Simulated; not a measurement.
Trial structure: CsCl, multiplicity 3.

```xyz
2

Cs    -0.9069    -0.7989    -0.8317
Cl     0.9069     0.7989     0.8317
```
Charge 0, spin multiplicity 3.

What does the optimisation end at, by r2SCANh/def2-TZVP with def2 ECPs, unrestricted as run?

After 11 energy evaluations the energy has fallen by 9.20 kcal/mol and it ends as separated Cs + Cl (closest contact Cs1···Cl2 4.8 Å). Against the intended bonding: No longer counted as bonds: Cs1–Cl2 (2.93 → 4.79 Å). The end point (C∞v): minimum.

Final geometry:
```xyz
2

Cs    -1.4818    -1.3054    -1.3590
Cl     1.4818     1.3054     1.3590
```

At this level the state lies 102.6 kcal/mol above the end found at multiplicity 1. At the end point <S²> = 2.01. Spin–orbit coupling is left out, which matters for heavy atoms. Which piece holds the spin is not read from the run. Bonds are judged by distance (1.2 times the sum of covalent radii, 1.32 for bridging hydrogen, 1.5 where pieces are held stiffly; atoms across a flat four-ring of two O, N, S or halogen bridges, and doubly bridged s-block atoms, are not joined).
